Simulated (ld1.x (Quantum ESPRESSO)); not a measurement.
Transferability test, ultrasoft potential for astatine

```
Element                 : astatine (At)
Generator               : ld1.x (Quantum ESPRESSO) 7.5
Type                    : ultrasoft
Functional              : PW91
Relativity              : scalar-relativistic
Frozen core             : [Xe] 4f14
Valence charge          : 17
Reference configuration : 5d10 6s1.75 6p5.25
Partial waves           : 6s (bound): rcut 1.30, rcutus 1.70 bohr; 6s channel at 0.15 Ry: rcut 1.30, rcutus 1.70 bohr; 6p (bound): rcut 2.05, rcutus 2.25 bohr; 6p channel at 3.9 Ry: rcut 2.05, rcutus 2.25 bohr; 5d (bound): rcut 1.60, rcutus 2.05 bohr; 5d channel at 1.8 Ry: rcut 1.60, rcutus 2.05 bohr
Local potential         : all-electron potential smoothed inside 1.65 bohr (lloc = -1)
Core correction         : a·sin(br)/r model core inside 1.40 bohr
Augmentation charge     : PSQ, inside the norm-conserving radii
```

Energies are relative to the spin-unpolarised reference configuration 5d10 6s1.75 6p5.25; without spin polarisation the order of configurations can differ from experiment. The frozen-core shift is the all-electron ΔE with the core orbitals held at their reference shape minus the fully relaxed ΔE.

```
valence configuration  charge  ΔE all-electron (eV)  error AE − PS (meV)  frozen-core shift (meV)
         5d10 6s2 6p4      +1                 7.350                 -3.5                     +4.1
         5d10 6s2 6p3      +2                26.124                  -13                      +12
          5d9 6s2 6p6       0                31.547                  -26                      +83
       5d10 6s2 6p5.3    -0.3                -4.883                 +0.3                     -0.7
         5d10 6s2 6p2      +3                53.839                  -32                      +27
```

Question: What are ΔE and the potential's error for 5d10 6s2 6p1?

Answer: ΔE = 91.057 eV all-electron; the error (AE − PS) is -64 meV.

Question: What are ΔE and the potential's error for 5d10 6s2 6p5?

Answer: ΔE = -3.192 eV all-electron; the error (AE − PS) is 0.0 meV.

A variational frozen-core shift is positive and of second order in the change. This column holds negative values, so the frozen-core run of ld1.x carries numerical noise or an error of first order here, and the column gives no more than the rough size of the effect.

Note: ghost state, extra bound levels that the all-electron valence spectrum of the same l lacks: s at -69.6 eV. A true bound ghost makes a file unfit for plane-wave use.

Time and hardware: the run behind this needed 3.5 s of wall time on one thread (processor not recorded).
